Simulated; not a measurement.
Consider the substitution at a C–N bond: `NC([SiH3])[SiH2]Cl` + H–F → `FC([SiH3])[SiH2]Cl` + NH₃.

Program: an electronic-structure code. Geometries: PBE0-D4/def2-TZVP. ΔE: electronic, gas phase. CCSD(T)/CBS adds triple-zeta CCSD(T) − MP2 to the extrapolated MP2 energy (def2 sets, frozen cores). This one scheme is used for every species. Functionals use def2-TZVPP. One conformer a species, not always the lowest.

```tsv
level	ΔE (eV)
r2SCAN-D4	0.23
ωB97M-V	0.27
SCS-MP2/def2-TZVPP	0.36
CCSD(T)/def2-TZVPP	0.35
```

Question: What does CCSD(T)/CBS give? (An estimate is asked.)

Answer: The calculation gave: +0.36 eV. The listed levels differ from it by -0.13, -0.09, 0.00, -0.01 eV.

Largest T1 diagnostic among the species: 0.011.

In def2-TZVPP, CCSD(T) changes the Hartree–Fock value by +0.23 eV (the triples alone add +0.03 eV) and MP2 changes it by +0.34 eV. The D4 term adds +0.12 eV with B3LYP and +0.06 eV with PBE0; it sums over pairs of atoms, weighted by their polarisabilities, and B3LYP, whose exchange is more repulsive, gets the larger term. From PBE to PBE0 (25 % exact exchange), in def2-TZVPP and without D4, ΔE moves by +0.06 eV.

B3LYP here is the variant with VWN-RPA as its local correlation; programs differ in this.

CCSD(T)/CBS has its own doubt, a few kJ/mol and more with outer-core shells, so smaller differences from it don't rank the levels.

Wall-clock times of runs on species here (2 to 13 atoms): B97M-V/def2-TZVPP single point (2 runs), 0.45 to 1.2 s each on 2 threads; CCSD(T)/def2-TZVPP single point (4 runs), 0.25 s to 15 min each on 2 to 4 threads. They ran on AMD EPYC 7R13 or Arm Neoverse V1 (where recorded). Some hosts were shared, so the times are rough. The program was a development build.
